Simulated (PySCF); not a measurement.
Two species compared at the same levels of theory.

First species: C5H8F2S.
Numbering: `[CH3:1][S:2][C@@H:3]([F:4])[C:5]1([F:6])[CH2:7][CH2:8]1` (hydrogens: H9, H10, H11 on C1; H12 on C3; H13, H14 on C7; H15, H16 on C8)

Second species: C₆H₇ClOSi.
SMILES: `C1(C(=O)C)[SiH2]C(Cl)=CC=1`

Levels: CAM-B3LYP/def2-SVPD for dipole moment, HOMO energy, LUMO energy, HOMO–LUMO gap, static isotropic polarisability and electronic spatial extent ⟨r²⟩ about the centre of nuclear charge; TDDFT CAM-B3LYP/def2-SVPD for lowest singlet excitation; TDA CAM-B3LYP/def2-SVPD for lowest triplet excitation (Tamm–Dancoff); GFN2-xTB for rotational constant A and rotational constant C. Geometries: GFN2-xTB. All species are isolated and taken at one optimised geometry, non-relativistic unless stated. Electronic properties by PySCF.

Dipoles, sizes and rotational constants follow the conformer. The torsions of the flexible species, by atom-mapped SMILES:
- `[CH3:1][S:2][C@@H:3]([F:4])[C:5]1([F:6])[CH2:7][CH2:8]1`: C1–S2–C3–F4 71°, S2–C3–C5–F6 86°
- `[CH3:1][C:2](=[O:3])[C:4]1=[CH:5][CH:6]=[C:7]([Cl:8])[SiH2:9]1`: C1–C2–C4–C5 0°

(1) Which has the higher S1 energy?

(2) Which has the higher T1 energy?

(3) Which of the two has the higher dipole moment, and by how much?

(4) Which of the two has the higher HOMO energy, and by how much?

(5) Which of the two has the higher HOMO–LUMO gap, and by how much?

(6) Which has the higher ⟨r²⟩?

(7) Which has the higher rotational constant C?

(8) Which of the two has the higher static isotropic polarisability, and by how much?

Results:

(1) The first: 5.68 eV against 3.71 eV, a difference of 1.97 eV.

(2) The first: 5.18 eV against 2.16 eV, a difference of 3.02 eV.

(3) The second: 3.09 D against 0.88 D, a difference of 2.21 D.

(4) The second: -8.14 eV against -8.29 eV, a difference of 0.15 eV.

(5) The first: 9.41 eV against 6.58 eV, a difference of 2.83 eV.

(6) The second: 2012 bohr² against 1227 bohr², a difference of 785 bohr².

(7) The first: 1.016 GHz against 0.520 GHz, a difference of 0.496 GHz.

(8) The second: 115.2 au against 80.4 au, a difference of 34.8 au.

On the first: No computed singlet falls in the visible range (750 to 380 nm, 1.65 to 3.26 eV); S1 lies 2.42 eV above its blue end. The principal polarisabilities are 68.4, 74.2 and 98.6 au; their mean is the isotropic value.

On the second: S1 lies 2.87 eV below the HOMO–LUMO gap; its leading configuration is HOMO−1→LUMO, weight 0.84. The principal polarisabilities are 73.1, 114.5 and 157.9 au; their mean is the isotropic value.

Of two timed runs behind this (TDDFT CAM-B3LYP/def2-SVPD; inputs of 16 atoms), the shorter took 88 s of wall time and the longer 1.9 min, on one thread of Intel Xeon Platinum 8259CL or Intel Xeon at 2.7 GHz. The hosts were shared with other jobs, which can slow a run.
